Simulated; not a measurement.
Coulomb parameter of the 6d shell of neutral meitnerium in the model configuration [Rn] 5f14 6d7.5 7s1.5, as a second difference U = [E(n + 0.25) + E(n - 0.25) - 2 E(n)] / (0.25)^2 with all orbitals relaxed. "Bare": the charge of the atom changes with n. "Screened": the 7s shell takes up the change at fixed total charge, which measures U(6d,6d) + U(7s,7s) - 2 U(6d,7s). Calculated with a radial shooting solver on a logarithmic mesh with Libxc functionals: scalar-relativistic Kohn-Sham, SCAN, spin-unpolarised, spherical densities, finite nucleus; meta-GGA in the generalised Kohn-Sham scheme; Fermi nuclear charge, rms radius 6.02 fm (estimated from 0.836 A^(1/3) + 0.57 fm).

| case | configuration | E - E(n) (eV) |
|---|---|---|
| start | [Rn] 5f14 6d7.5 7s1.5 | 0.000 |
| bare +0.25 | [Rn] 5f14 6d7.75 7s1.5 | -1.156 |
| bare -0.25 | [Rn] 5f14 6d7.25 7s1.5 | 1.689 |
| screened +0.25 | [Rn] 5f14 6d7.75 7s1.25 | 0.685 |
| screened -0.25 | [Rn] 5f14 6d7.25 7s1.75 | -0.654 |

U(bare) = 8.528 eV, U(screened by 7s) = 0.487 eV, against the Slater integral F0(6d,6d) = 12.357 eV with frozen orbitals. The step up makes a negative ion, whose loosely bound charge lowers the bare value.

Run times: 5 timed runs behind this needed 0.17 s of wall time each, on one thread of Arm Neoverse V2. The hosts were shared, so the times are rough.
